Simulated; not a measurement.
CoCl tetrafluorophthalocyanine (C₃₂H₁₂ClCoF₄N₈), relaxed as a quintet with UKS PBE-D4/def2-SVP, starting from the PBE-D4/def2-SVP geometry of the neutral singlet. Force threshold 0.03 eV/Å.

Single mean-field runs in def2-SVP are fitted with def2-universal-jkfit. At PBE-D4/def2-SVP a singlet of charge 0 lies 0.93 eV below the quintet, each at its own geometry.

Start:

```xyz
58

F     5.891   -0.027   -5.127
C     4.683    0.195   -4.580
C     3.712    0.861   -5.362
C     2.441    1.116   -4.836
C     2.181    0.687   -3.525
C     3.164    0.024   -2.764
C     4.443   -0.238   -3.272
C     2.556   -0.265   -1.471
N     3.210   -0.897   -0.514
C     2.652   -1.152    0.655
N     1.369   -0.823    1.070
C     1.218   -1.323    2.353
N     0.147   -1.263    3.123
C    -0.969   -0.687    2.717
N    -1.207   -0.073    1.495
C    -2.525    0.353    1.507
N    -3.185    0.966    0.542
C    -2.618    1.248   -0.617
N    -1.314    0.975   -1.009
C    -1.184    1.419   -2.314
N    -0.120    1.339   -3.093
C     1.003    0.782   -2.678
N     1.261    0.224   -1.434
C    -2.427    2.033   -2.762
C    -2.783    2.644   -3.971
C    -4.090    3.136   -4.049
F    -4.494    3.732   -5.183
C    -5.015    3.037   -2.984
C    -4.640    2.426   -1.783
C    -3.333    1.924   -1.687
C    -3.141    0.041    2.790
C    -4.425    0.289    3.293
C    -4.670   -0.157    4.596
F    -5.883    0.048    5.136
C    -3.697   -0.818    5.380
C    -2.419   -1.054    4.861
C    -2.155   -0.615    3.554
C     2.455   -1.955    2.794
C     2.809   -2.572    4.000
C     4.112   -3.075    4.073
F     4.513   -3.680    5.204
C     5.036   -2.977    3.008
C     4.665   -2.354    1.811
C     3.361   -1.845    1.719
H     3.985    1.166   -6.383
H     1.667    1.632   -5.422
H     5.216   -0.754   -2.687
H    -2.085    2.733   -4.814
H    -6.023    3.450   -3.131
H    -5.339    2.335   -0.939
H    -5.199    0.800    2.705
H    -3.975   -1.136    6.395
H    -1.644   -1.566    5.449
H     2.110   -2.662    4.843
H     6.041   -3.401    3.150
H     5.364   -2.265    0.968
Co   -0.012   -0.033   -0.013
Cl   -0.696   -1.945   -0.784
```

```tsv
step	energy (eV)	largest force component (eV/Å)	SCF passes
1	-106198.9044	1.784	158
2	-106199.4328	1.429	38
3	-106199.5945	0.381	39
4	-106199.6095	0.180	31
5	-106199.6155	0.030	30
6	-106199.6179	0.055	28
7	-106199.6196	0.047	29
8	-106199.6205	0.015	28
```

Force components are those of the run's own axes.

End:

```xyz
58

F     5.951    0.091   -5.104
C     4.730    0.274   -4.573
C     3.758    0.938   -5.356
C     2.473    1.151   -4.845
C     2.196    0.685   -3.551
C     3.184    0.021   -2.786
C     4.476   -0.199   -3.281
C     2.557   -0.320   -1.509
N     3.206   -0.939   -0.531
C     2.653   -1.219    0.643
N     1.359   -0.955    1.048
C     1.212   -1.392    2.348
N     0.133   -1.309    3.116
C    -1.002   -0.748    2.716
N    -1.274   -0.188    1.483
C    -2.564    0.300    1.501
N    -3.209    0.931    0.528
C    -2.659    1.203   -0.649
N    -1.384    0.884   -1.077
C    -1.218    1.374   -2.355
N    -0.135    1.301   -3.119
C     0.996    0.730   -2.723
N     1.249    0.116   -1.511
C    -2.448    2.040   -2.783
C    -2.793    2.689   -3.975
C    -4.086    3.221   -4.036
F    -4.477    3.854   -5.155
C    -5.010    3.123   -2.971
C    -4.649    2.472   -1.786
C    -3.357    1.931   -1.704
C    -3.164    0.037    2.809
C    -4.431    0.323    3.331
C    -4.662   -0.084    4.650
F    -5.861    0.161    5.206
C    -3.690   -0.746    5.433
C    -2.427   -1.023    4.897
C    -2.174   -0.625    3.575
C     2.471   -1.976    2.809
C     2.841   -2.555    4.029
C     4.158   -3.018    4.118
F     4.573   -3.586    5.264
C     5.083   -2.919    3.054
C     4.698   -2.336    1.841
C     3.380   -1.865    1.730
H     4.043    1.276   -6.363
H     1.699    1.666   -5.433
H     5.250   -0.713   -2.695
H    -2.096    2.779   -4.819
H    -6.007    3.569   -3.104
H    -5.349    2.383   -0.943
H    -5.206    0.836    2.745
H    -3.956   -1.032    6.461
H    -1.653   -1.537    5.485
H     2.143   -2.646    4.873
H     6.100   -3.310    3.209
H     5.398   -2.246    0.998
Co   -0.174   -0.486   -0.196
Cl   -0.855   -2.389   -0.963
```

By distances, no bond broke or formed. The bond that changes most is N23–Co57, from 1.92 to 2.03 Å (atoms count from 1).

The force fell under the threshold at step 5, but the optimiser went on and released 0.005 eV more. No frequencies were taken in this run, so the end may be a saddle point.

Run time 2.7 min (4 threads of AMD EPYC 7R13 on a shared host and a share (37 GiB) of an NVIDIA H100 80GB HBM3), peak host memory 1.3 GiB.
